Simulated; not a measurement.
Results of a calculation; reference values are marked as such.
All-electron atom: Lv in [Rn] 5f14 6d10 7s2 7p4 (a chosen configuration; the ground configuration is not known).

Level of theory: scalar-relativistic Kohn-Sham, TASK exchange with Perdew-Wang LDA correlation, spin-polarised, spherical densities, finite nucleus; open shells are filled with parallel spins first (spin-orbit coupling, left out, can overturn this in heavy ions); meta-GGA in the generalised Kohn-Sham scheme; Fermi nuclear charge, rms radius 6.12 fm (estimated from 0.836 A^(1/3) + 0.57 fm) (a radial shooting solver on a logarithmic mesh with Libxc functionals).

Energy parts (eV):
part                       energy
total                 -1405501.31
kinetic                1925066.58
electron-nucleus      -3803672.99
Hartree                 492814.02
exchange-correlation    -19708.91

Orbitals (lengths in bohr, moments of r in powers of bohr; r(max) is where P^2 peaks; r(90%) holds 90 % of the orbital's charge):
orbital,occ.,eigenvalue (eV),r(90%),<r^2>,r(max)
1s up,1,-212251.5,0.0176,0.0001233,0.004747
1s down,1,-212251.5,0.0176,0.0001233,0.004747
2s up,1,-44076.44,0.0611,0.001785,0.03186
2s down,1,-44076.43,0.0611,0.001785,0.03186
2p up,3,-32196.16,0.0655,0.001945,0.03032
2p down,3,-32196.15,0.0655,0.001945,0.03032
3s up,1,-11951.23,0.149,0.01172,0.09304
3s down,1,-11951.21,0.149,0.01172,0.09304
3p up,3,-8794.035,0.168,0.01457,0.1030
3p down,3,-8794.022,0.168,0.01457,0.1030
3d up,5,-7017.884,0.160,0.01256,0.08574
3d down,5,-7017.874,0.160,0.01256,0.08574
4s up,1,-3497.244,0.308,0.05230,0.2067
4s down,1,-3497.227,0.308,0.05230,0.2067
4p up,3,-2474.981,0.353,0.06805,0.2348
4p down,3,-2474.962,0.353,0.06805,0.2348
4d up,5,-1798.411,0.372,0.07360,0.2379
4d down,5,-1798.391,0.372,0.07360,0.2379
4f up,7,-1188.935,0.363,0.06590,0.1998
4f down,7,-1188.915,0.363,0.06590,0.1998
5s up,1,-952.3080,0.594,0.1997,0.4106
5s down,1,-952.2650,0.594,0.1997,0.4106
5p up,3,-608.4681,0.698,0.2735,0.4756
5p down,3,-608.4291,0.698,0.2735,0.4756
5d up,5,-357.1723,0.796,0.3472,0.5216
5d down,5,-357.1247,0.796,0.3472,0.5216
5f up,7,-128.6008,0.956,0.4743,0.5658
5f down,7,-128.5378,0.956,0.4742,0.5657
6s up,1,-197.0995,1.18,0.7928,0.8010
6s down,1,-197.0004,1.18,0.7932,0.8010
6p up,3,-98.2757,1.49,1.242,0.9747
6p down,3,-98.2312,1.49,1.242,0.9751
6d up,5,-27.7551,2.09,2.286,1.213
6d down,5,-27.4960,2.05,2.233,1.211
7s up,1,-23.6666,2.87,4.447,1.746
7s down,1,-22.7261,2.81,4.271,1.726
7p up,3,-6.2066,4.36,9.903,2.487
7p down,1,-4.1462,4.53,10.41,2.423

The highest occupied level is 7p down at -4.146 eV. Summed over all electrons, <r^2> = 95.05 bohr^2, which gives a Langevin (diamagnetic) susceptibility term of -75.3 x 10^-6 cm^3/mol. The spin density at the nucleus is -261.0 e/bohr^3 (1s -18.5, 2s 1.4, 3s 1.0, 4s -0.3, 5s 1.3, 6s 5.9, 7s -252.0). The electron density at the nucleus is 5.962e+07 e/bohr^3 (large components only). Spin moment in Bohr magnetons: 2. The density falls to 0.001 e/bohr^3 at r = 4.84 bohr.

Timing: the calculation behind this took 0.5 s of wall time on one thread (processor not recorded).
